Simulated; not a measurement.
`[CH3][Al]([CH3])[Cl]` + `OB(S)Cl` → `COB(S)Cl` + `[CH3][AlH][Cl]`  (substitution at a C–Al bond)

Computed with an electronic-structure code on PBE0-D4/def2-TZVP structures; ΔE is electronic, products minus reactants. CBS: MP2 limit from def2 TZ/QZ plus the TZ coupled-cluster correction, frozen cores. This one scheme is used for every species. Functionals use def2-TZVPP. Each species was taken in one conformer, which may not be the lowest.

| level | ΔE (kJ/mol) |
| --- | --- |
| PBE-D4 | 98.9 |
| SCS-MP2/def2-TZVPP | 94.4 |

Question: What does CCSD(T)/CBS give? (Best estimate.)

Answer: The calculation gave: +99.3 kJ/mol. The listed levels differ from it by -0.4, -4.9 kJ/mol.

Largest T1 diagnostic among the species: 0.012.

In def2-TZVPP, CCSD(T) changes the Hartree–Fock value by +12.7 kJ/mol (the triples alone add +0.6 kJ/mol) and MP2 changes it by +18.8 kJ/mol.

CCSD(T)/CBS has its own doubt, a few kJ/mol and more with outer-core shells, so smaller differences from it don't rank the levels.

Wall-clock times of runs on species here (6 to 10 atoms): PBE-D4/def2-TZVPP single point (4 runs), 2 to 3.8 s each; PBE0-D4/def2-TZVP vibrational analysis (3 runs), 58 s to 3.2 min each. They ran on 2 threads of AMD EPYC 7R13 (where recorded). Some hosts were shared, and the program was a development build.
